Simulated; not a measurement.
Reactions of CH₃SSb (`S=[CH][SbH2]`).

Calculated with an electronic-structure code (gas phase, PBE0-D4/def2-TZVP geometries, no zero-point term in ΔE). CCSD(T)/CBS adds triple-zeta CCSD(T) − MP2 to the extrapolated MP2 energy (def2 sets, frozen cores). This one scheme is used for every species. def2 core potentials past Kr. For Sb outer-core shells are correlated without core-valence functions, which leaves a few kJ/mol of doubt a bond. Each species was taken in one conformer, which may not be the lowest.

**Question.** Order these by ΔE at CCSD(T)/CBS, lowest first. (Best estimate.)
A. `S=[CH][SbH2]` + `CC1CO1` → `C[C@H]1O[C@@H]1[SbH2]` + `C=S`
B. `S=[CH][SbH2]` + `C[SiH3]` → `[SiH3][CH2][SbH2]` + `C=S`
C. `S=[CH][SbH2]` + `C=C(O)O` → `C=C(O)OC=S` + stibine
D. `S=[CH][SbH2]` + `C#COC[SiH3]` → `[SiH3]C[O][SbH2]` + `C#CC=S`
E. `S=[CH][SbH2]` + HCl → `[Cl][SbH2]` + `C=S`

**Answer.** D (-22.3 kcal/mol), E (-17.8 kcal/mol), B (0.0 kcal/mol), A (+2.7 kcal/mol), C (+5.6 kcal/mol).

Largest T1 diagnostic: 0.017, for `S=[CH][SbH2]`.

Wall-clock times of runs on species here: PBE0-D4/def2-TZVP vibrational analysis (12 runs), 1.5 s to 3.2 min each. They ran on 2 to 4 threads of various AMD EPYC and Arm Neoverse processors (where recorded). Some shared hosts; development build.
